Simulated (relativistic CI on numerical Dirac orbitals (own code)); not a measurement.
Method of calculation: Dirac-Coulomb-Breit CI, separate exchange-only KLI orbitals for each configuration, a model potential for QED, unscaled Slater integrals (own radial code, finite nucleus).

The strongest absorption lines from the ground level of an ion, among the configurations computed and to levels below about 424 eV (vacuum wavelength in nm, gf): 3.4035 (3.3), 3.5700 (0.049), 4.2205 (0.26).

(1) Which ion is it?
A. Pa⁴⁹⁺
B. Pa⁵³⁺
C. Pa⁵¹⁺
D. Bi⁴³⁺

## Answers

(1) C. Pa⁵¹⁺ has 40 electrons and the ground level 4s²4p⁶4d⁴ ³P0; the strongest line goes to 4s²4p⁶4d³4f ³D°1. The pattern of lines fixes the number of electrons, and along that sequence the line energies rise steadily with the charge (about as its square where n changes within one kind of shell, about linearly where n is kept but much faster in heavy ions where fine structure, which grows about as Z⁴, sets the gap, and irregularly where shells cross), which fixes Z. Configurations outside the model, such as inner-shell arrays, can give stronger lines. At this charge energies of transitions that change n are usually good to better than 1 %, and those within a shell (Δn = 0) to a few per cent.

LS names give the leading component of a level, which can be under half, so a name can repeat, a term be missing and a line seem to break the LS rules.

The run behind this took 1.3 s of wall time on one thread of Arm Neoverse V2. The host was shared, so the time is rough.
